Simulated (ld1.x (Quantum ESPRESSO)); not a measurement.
# Pseudopotential generation for astatine: RRKJ, PBE, non-relativistic.

| Quantity | Value |
| --- | --- |
| Element | At (Z = 85) |
| Generator | ld1.x (Quantum ESPRESSO) 7.5 |
| Type | norm-conserving RRKJ (Kleinman–Bylander form) |
| Functional | PBE |
| Relativity | non-relativistic |
| Frozen core | [Xe] 4f14 5d10 |
| Valence charge | 7 |
| Reference configuration | 6s2 6p4.5 (charge +0.5) |
| Partial waves | 6s (bound): rc 1.45 bohr; 6p (bound): rc 1.65 bohr; 6d channel at 0.35 Ry: rc 1.40 bohr |
| Local potential | the d channel |
| Core correction | a·sin(br)/r model core inside 0.90 bohr |
| rho0 | 0.005 |

All-electron outer shells of the reference configuration (PBE, non-relativistic, ld1.x):

| shell | level (eV) | outermost node (bohr) | outermost maximum (bohr) |
| --- | --- | --- | --- |
| 6s | -18.96 | 1.04 | 1.93 |
| 6p | -10.52 | 1.12 | 2.21 |

**Question.** Does the generator finish with these settings?

**Answer.** No. ld1.x (Quantum ESPRESSO) 7.5 stopped with "compute_chi: n is too large": the Bessel-function wave could not be built (negative determinant in compute_phi), and the routine for χ then failed on it.

The run behind this lasted 0.25 s of wall time on one thread (processor not recorded).
